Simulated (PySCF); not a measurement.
Species: C4H4FN2 (doublet state).
Structure used (GFN2-xTB), in Å, numbered top down from 1:
```
atom  x, y, z in Å
N1     1.7758    2.2576    0.1356
C2     1.6523    1.1201    0.2349
C3     1.4676   -0.2809    0.3588
N4     0.4930   -0.9613   -0.0865
C5    -0.6205   -0.3332   -0.7578
C6    -1.6163   -0.0903    0.2991
F7    -2.6315   -0.9439    0.4354
H8     2.2419   -0.8142    0.9006
H9    -0.3353    0.6113   -1.2470
H10   -1.0140   -1.0414   -1.4892
H11   -1.4075    0.4789    1.1903
```

The hyperfine couplings belong to this conformer and change with its torsions.

Identity: `N#C/C=N\C[CH]F` [radical].

Method used: UKS B3LYP, pcH-1 on C F H N, non-relativistic, mean-field spin-orbit, GIAO (PySCF). The structure is a single GFN2-xTB conformer in the gas phase; no vibrational or solvent corrections. The geometry wasn't refined by DFT: couplings that depend on bond lengths, twists or pyramidal angles can differ widely from those at the functional's own minimum. The SCF solution wasn't tested for stability.

Problem. Break the g tensor into its mass correction, gauge correction and orbital-Zeeman/spin–orbit terms.

Solution. 
| Δg (ppm) | 1 | 2 | 3 |
| --- | --- | --- | --- |
| relativistic mass correction | -207 | -207 | -207 |
| gauge correction | 1 | 43 | 35 |
| orbital Zeeman/spin–orbit | -84 | 1710 | 2734 |
| total | -291 | 1546 | 2561 |

So g = 2.00203, 2.00387, 2.00488 and g_iso = 2.00359; the tensor is rhombic: the two nearest values differ by 36 % of g3 − g1. 

Problem. What are the electron Larmor frequencies g μB B/h along the three axes at 350 mT?

Solution. 9.8073, 9.8163, 9.8213 GHz for g1, g2 and g3, a range of 14.0 MHz.

Problem. What effective moment and Curie constant follow for a powder?

Solution. With the mean of g² = 4.0144 and S(S+1) = 0.75: μ_eff = √(⟨g²⟩S(S+1)) = 1.735 μB and χT = 0.12505·⟨g²⟩·S(S+1) = 0.377 cm³ K/mol (cgs; spin-Hamiltonian part alone).

Problem. How much does each term add to the isotropic shift?

Solution. The orbital-Zeeman/spin–orbit term 1453, the mass correction -207 and the gauge correction 26 ppm, for a total of 1272 ppm. The orbital-Zeeman/spin–orbit term is the largest in size. The mass correction is the same along every axis, so the anisotropy comes from the other two: their spans along these axes are 42 (gauge) and 2818 ppm (orbital Zeeman/spin–orbit).

Problem. In a frozen sample, at which fields do the three g values resonate at 9.5, 34, 94 and 263 GHz (hyperfine left aside), and which band first spreads them over more than twice a line width of 1.0 mT?

Solution. 
```
band    GHz  B(g3) mT  B(g2) mT  B(g1) mT  spread mT
   X    9.5    338.55    338.72    339.03       0.48
   Q   34.0   1211.65   1212.27   1213.38       1.73
   W   94.0   3349.87   3351.57   3354.64       4.77
   J  263.0   9372.51   9377.25   9385.86      13.35
```

The spread grows in proportion to the frequency. W band is the first where it exceeds 2.0 mT.

The Mulliken spin populations are largest on C6 (+0.91), C3 (+0.08), F7 (+0.08) and C5 (-0.06). C6 is the only atom above +0.15. The angles at C6 add up to 355.8°, so it is nearly planar; its axial dipolar tensor and the negative coupling of its proton fit spin in a p orbital normal to that plane.

The HOMO–LUMO gaps are 3.66 eV among the α and 5.34 eV among the β orbitals.

Run time: the PySCF run behind this (11 atoms in its input) took 37 s on one thread of Arm Neoverse V1, with a peak memory of 0.74 GiB. The host was shared with other jobs, which can slow a run.
